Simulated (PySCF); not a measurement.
Species: C6H9FO.
Atom-mapped SMILES: `[F:1][C@@H:2]1[CH2:3][O:4][CH2:5][C:6]12[CH2:7][CH2:8]2`

NICS is the negative of the GIAO shielding at a point without a nucleus: at the ring centre (0) and 1 Å above and below it (1); zz is the component along the ring normal. Level: GIAO PBE0/pcSseg-1 (PySCF, non-relativistic, gas phase) on the GFN2-xTB geometry, one conformer.

Rings: 1. C2–C3–O4–C5–C6; 2. C6–C7–C8.

```
set  NICS(0)  NICS(1), two faces  NICS(1)zz, two faces
  P     -5.0         -1.6 / -3.4           -1.8 / -5.0
  Q    -43.0         -7.7 / -8.3         -20.5 / -21.5
```

Question: Which set (ppm) belongs to which ring?

Answer: P = 1, Q = 2.
- 1 (5-membered ring with O; formal bonds all single): mean NICS(1)zz -3.4 ppm, shielded. C2, C3, C5, C6 have four or more neighbours, and the NICS criterion for π rings isn't applied.
- 2 (3-membered carbocycle; formal bonds all single): mean NICS(1)zz -21.0 ppm, shielded. C6, C7, C8 have four or more neighbours; no verdict on aromaticity is drawn.

Question: How do the rings differ in shape?

Answer: 
| ring | bond lengths (Å) | rms pucker (Å) | HOMA | nearest outside atom to a NICS(1) probe (Å) |
| --- | --- | --- | --- | --- |
| 1 | 1.539, 1.408, 1.413, 1.522, 1.521 | 0.15 | – | hydrogen 1.49 |
| 2 | 1.497, 1.498, 1.499 | 0.00 | – | hydrogen 1.45 |

Run time: the PBE0/pcSseg-1 NMR shielding run behind this (17 atoms in its input) took 58 s of wall time on one thread of Arm Neoverse N1, with a peak memory of 0.82 GiB. The host was shared, so the time is rough.
